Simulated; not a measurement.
Consider the redistribution: `[OH][Ga]([F])[SH]` + `C[SiH2]C(F)F` → `[CH3][Ga]([F])[SH]` + `O[SiH2]C(F)F`.

Computed with an electronic-structure code on PBE0-D4/def2-TZVP structures; ΔE is electronic, products minus reactants. CCSD(T)/CBS is the MP2 limit (def2-TZVPP, def2-QZVPP) plus CCSD(T) − MP2 in def2-TZVPP, frozen cores. Functionals use def2-TZVPP. For Ga outer-core shells are correlated without core-valence functions, which leaves a few kJ/mol of doubt a bond. Scalar relativity is left out up to krypton. One conformer a species, not always the lowest.

| species | B2PLYP energy (Eh) |
| --- | --- |
| `[OH][Ga]([F])[SH]` | -2498.94011 |
| `C[SiH2]C(F)F` | -568.82530 |
| `[CH3][Ga]([F])[SH]` | -2462.98899 |
| `O[SiH2]C(F)F` | -604.79016 |

Problem. Work out ΔE.

Solution. ΔE = (-2462.98899) + (-604.79016) − (-2498.94011) − (-568.82530) = -0.01374 Eh = -0.37 eV. CCSD(T)/CBS gives -0.40 eV.

Largest T1 diagnostic among the species: 0.014.

In def2-TZVPP, CCSD(T) changes the Hartree–Fock value by +0.07 eV (the triples alone add +0.01 eV) and MP2 changes it by +0.06 eV.

Wall times of runs on species here (6 to 11 atoms): PBE0-D4/def2-TZVPP single point (4 runs), 0.75 to 6 s each on 2 to 4 threads; PBE0-D4/def2-TZVP vibrational analysis, 93 s on 4 threads. They ran on various AMD EPYC, Arm Neoverse and Intel Xeon processors (where recorded). Some hosts were shared, so the times are rough. The program was a development build.
